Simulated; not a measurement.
Reactions of `N[SiH2][GeH2][Cl]`.

Isolated molecules relaxed with PBE0-D4/def2-TZVP; ΔE leaves out vibrations. CBS: MP2 limit from def2 TZ/QZ plus the TZ coupled-cluster correction, frozen cores. This one scheme is used for every species. No spin–orbit coupling; open shells (•) take unrestricted orbitals. For Br, Ge outer-core shells are correlated without core-valence functions, which leaves a few kJ/mol of doubt a bond. Scalar relativity is left out up to krypton. Each species was taken in one conformer, which may not be the lowest.

(1) Order these by ΔE at CCSD(T)/CBS, lowest first. (An estimate is asked.)
A. `N[SiH2][GeH2][Cl]` → `[Cl][GeH2]`• + `N[SiH2]`•
B. `N[SiH2][GeH2][Cl]` → `[Cl][GeH3]` + `N[SiH]`
C. `N[SiH2][GeH2][Cl]` + `[OH][GeH3]` → `N[SiH2][O][GeH3]` + `[Cl][GeH3]`
D. `N[SiH2][GeH2][Cl]` + `N[SiH](Cl)Cl` → `[Cl][GeH2][NH][SiH](Cl)Cl` + `N[SiH3]`
E. `N[SiH2][GeH2][Cl]` + CH₃SH → `C[S][GeH2][Cl]` + `N[SiH3]`
F. `N[SiH2][GeH2][Cl]` + HBr → `[Cl][GeH2][Br]` + `N[SiH3]`
G. `N[SiH2][GeH2][Cl]` + HBr → `[Cl][GeH2][SiH2]Br` + NH₃
H. `N[SiH2][GeH2][Cl]` + H₂O → `N[SiH2][GeH2][OH]` + HCl

Largest T1 diagnostic: 0.015, for `N[SiH2]`•.

Results:

(1) C (-25.6 kcal/mol), F (-14.4 kcal/mol), G (-11.3 kcal/mol), E (-8.6 kcal/mol), D (-1.6 kcal/mol), H (+13.9 kcal/mol), B (+41.2 kcal/mol), A (+76.9 kcal/mol).

Wall-clock times of runs on species here (2 to 11 atoms): PBE0-D4/def2-TZVP relaxation (19 runs), 0.65 s to 2.2 min each on 2 to 4 threads, plus one NVIDIA H100 GPU for one of the runs; PBE0-D4/def2-TZVP vibrational analysis (17 runs), 0.8 s to 2.4 min each on 2 to 4 threads. They ran on various AMD EPYC, Arm Neoverse and Intel Xeon processors (where recorded). Some hosts and some GPUs were shared, and the program was a development build.
